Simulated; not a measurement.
C2F3O2, charge -1, singlet, geometry from GFN2-xTB (a state made from the parent by changing its charge) (trifluoroacetate, a gas-phase anion).

The input:
Input:
```yaml
crystal:
  periodic: [false, false, false]
  atoms:
    - {symbol: O, position_ang: [1.46064015, -1.26075785, 0.19324123]}
    - {symbol: C, position_ang: [1.11662273, -0.10515873, 0.01193788]}
    - {symbol: O, position_ang: [1.70559003, 0.94756873, -0.16051919]}
    - {symbol: C, position_ang: [-0.52725742, 0.05945993, -0.00506733]}
    - {symbol: F, position_ang: [-1.12424353, -0.41863818, 1.11869787]}
    - {symbol: F, position_ang: [-0.96678271, 1.33724450, -0.11999282]}
    - {symbol: F, position_ang: [-1.11631080, -0.60975015, -1.03237168]}
basis:
  gaussian:
    orbitals: cc-pVTZ
hamiltonian:
  xc: hf
total_charge: -1
```

Q: What total energy does HF/cc-pVTZ give?

A: -524.0340 Eh

Q: Estimate the number of basis functions that HF/cc-pVTZ returns for this input.

A: 210
